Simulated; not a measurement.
`F[SiH]([SiH3])O[SiH3]` + `N#CO` → `N#CO[SiH3]` + `O[SiH](F)[SiH3]` at 298.15 K and 1 bar (ligand exchange at the Si–O bond).

Computed with an electronic-structure code on PBE0-D4/def2-TZVP structures; ΔE is electronic, products minus reactants. CBS: MP2 limit from def2 TZ/QZ plus the TZ coupled-cluster correction, frozen cores. This one scheme is used for every species. Each species was taken in one conformer, which may not be the lowest.

```tsv
species	CCSD(T)/CBS energy (Eh)	H − E (kJ/mol)	S (J/(mol·K))
`F[SiH]([SiH3])O[SiH3]`	-1046.55730	202.3	411.5
`N#CO`	-168.48100	68.5	241.1
`N#CO[SiH3]`	-458.79584	116.0	302.7
`O[SiH](F)[SiH3]`	-756.23815	153.8	340.1
```

H − E and S are ideal-gas, rigid-rotor, harmonic terms from PBE0-D4/def2-TZVP, for one conformer and one mirror image of each species. 1 Eh = 2625.50 kJ/mol, R = 8.31446 J/(mol·K).

Q: By hand: ΔE, ΔH, ΔS and ΔG.

A: ΔE = (-458.79584) + (-756.23815) − (-1046.55730) − (-168.48100) = 0.00431 Eh = 11.3 kJ/mol. Δ(H − E) = 116.0 + 153.8 − 202.3 − 68.5 = -1.0, so ΔH = 10.3 kJ/mol. ΔS = 302.7 + 340.1 − 411.5 − 241.1 = -9.8 J/(mol·K). ΔG = 10.3 − 298.15 × (-9.8)/1000 = 13.2 kJ/mol.

Q: By hand: the equilibrium constant, and the temperature at which ΔG would vanish if ΔH and ΔS stayed fixed.

A: log₁₀ K = −ΔG/(RT ln 10) = -2.3. ΔH and −TΔS have one sign here, so there is no such temperature.

The number of gas molecules stays the same, so ΔS is small and ΔH decides. A doubt of 5 kJ/mol in ΔE shifts log₁₀ K by 0.9 here. Other conformers and mirror images would add mixing entropy, several J/(mol·K) or more a flexible species. Modes under 60 cm⁻¹, often nearly free rotors, make the harmonic entropy too high. These are equilibria of isolated gas molecules and say nothing of rates. Largest T1 diagnostic: 0.014 (customary marks: 0.02 for closed shells, 0.045 for open ones).

ΔS is within the doubt of such terms, so its sign, and with it that verdict, could turn.

Wall-clock times of runs on species here (4 to 12 atoms): PBE0-D4/def2-TZVP relaxation (4 runs), 17 s to 7.6 min each; PBE0-D4/def2-TZVP vibrational analysis (4 runs), 22 s to 5 min each. They ran on 2 to 4 threads of AMD EPYC 7R13 or Arm Neoverse V1 (where recorded). Some hosts were shared, and the program was a development build.
